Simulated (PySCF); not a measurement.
Job file and geometry (Å, from GFN2-xTB) of an NMR shielding run on `InChI=1S/C4H10BFO2/c1-2-8-5(7)3-4-6/h7H,2-4H2,1H3`, GIAO PBE0/pcSseg-1 NMR shielding, non-relativistic, gas phase (PySCF 2.14.0, density-fitted response routines); density fitting, a coarse starting grid and PySCF grid level 2 are the driver's defaults:

```
{"job": {"kind": "nmr", "xc": "PBE0", "basis": "pcSseg-1"}, "charge": 0, "multiplicity": 1}
C      3.137584     0.497999    -0.621151
C      1.989521    -0.345809    -0.088850
O      0.768961     0.349442    -0.282686
B     -0.423642    -0.190855     0.028793
O     -0.492705    -1.448791     0.526554
C     -1.717645     0.744299    -0.214327
C     -2.925046     0.000780    -0.770157
F     -3.306196    -1.017408     0.086751
H      3.171709     1.450773    -0.099772
H      2.999653     0.689585    -1.681871
H      4.078686    -0.024204    -0.472712
H      2.121143    -0.545380     0.980771
H      1.942974    -1.309936    -0.607814
H     -1.373586    -1.775120     0.713828
H     -2.006526     1.208924     0.731175
H     -1.473740     1.550808    -0.903152
H     -2.699117    -0.478298    -1.727524
H     -3.800785     0.649509    -0.874272
```

Q: What does the program print?

A: 
```
coarse grid: 14888 points
cycle   1  E = -432.9463060560  dE =  8.892e-01  |g| = 9.179e-01  |ddm| = 3.490e+00
cycle   2  E = -432.8233495122  dE =  1.230e-01  |g| = 1.263e+00  |ddm| = 1.453e+00
cycle   3  E = -433.0957024837  dE = -2.724e-01  |g| = 1.003e-01  |ddm| = 9.020e-01
cycle   4  E = -433.0975135147  dE = -1.811e-03  |g| = 3.925e-02  |ddm| = 8.628e-02
cycle   5  E = -433.0978330010  dE = -3.195e-04  |g| = 9.640e-03  |ddm| = 2.858e-02
cycle   6  E = -433.0978463776  dE = -1.338e-05  |g| = 4.469e-03  |ddm| = 8.571e-03
cycle   7  E = -433.0978499995  dE = -3.622e-06  |g| = 5.275e-04  |ddm| = 2.950e-03
final grid: 143784 points
cycle   8  E = -433.1718304503  dE = -4.887e-05  |g| = 1.208e-02  |ddm| = 2.478e-02
cycle   9  E = -433.1718071913  dE =  2.326e-05  |g| = 1.673e-02  |ddm| = 1.715e-02
cycle  10  E = -433.1718596615  dE = -5.247e-05  |g| = 1.268e-03  |ddm| = 9.913e-03
cycle  11  E = -433.1718599833  dE = -3.219e-07  |g| = 2.427e-04  |ddm| = 1.074e-03
cycle  12  E = -433.1718599923  dE = -8.992e-09  |g| = 1.232e-04  |ddm| = 2.128e-04
cycle  13  E = -433.1718599948  dE = -2.469e-09  |g| = 3.075e-05  |ddm| = 8.740e-05
cycle  14  E = -433.1718599950  dE = -1.672e-10  |g| = 6.222e-06  |ddm| = 2.384e-05
converged SCF energy = -433.1718599950

GIAO shielding tensors (ppm)
atom      isotropic    diamagn.    paramagn.     s11        s22        s33       span
  0 C      168.080     245.537     -77.456    151.997    166.749    185.495     33.498
  1 C      124.722     243.535    -118.813     98.027    110.978    165.159     67.132
  2 O      200.200     397.561    -197.361     83.896    245.666    271.038    187.142
  3 B       72.664     195.255    -122.591     62.837     65.381     89.774     26.938
  4 O      200.185     391.106    -190.922     76.506    240.036    284.013    207.507
  5 C      165.835     255.092     -89.257    147.233    172.107    178.165     30.931
  6 C      100.056     241.916    -141.860     56.469     82.020    161.679    105.210
  7 F      423.376     476.041     -52.666    390.461    409.407    470.258     79.798
  8 H       30.215      28.976       1.240     26.509     28.486     35.651      9.141
  9 H       30.270      28.920       1.350     26.583     28.593     35.634      9.051
 10 H       30.710      26.495       4.215     26.642     27.880     37.608     10.967
 11 H       27.630      30.634      -3.003     22.385     28.462     32.044      9.659
 12 H       27.479      30.595      -3.116     22.133     28.774     31.529      9.396
 13 H       26.300      32.748      -6.448     18.731     25.150     35.020     16.289
 14 H       30.312      32.264      -1.951     26.888     28.997     35.053      8.166
 15 H       30.986      33.663      -2.677     26.451     30.257     36.248      9.797
 16 H       26.909      29.314      -2.406     22.641     27.313     30.772      8.131
 17 H       26.632      27.003      -0.372     21.615     27.026     31.254      9.639
```

Size and cost of the density-fitted run: 186 basis functions, 46 s wall time on 1 thread of an Arm Neoverse N1, shared host.
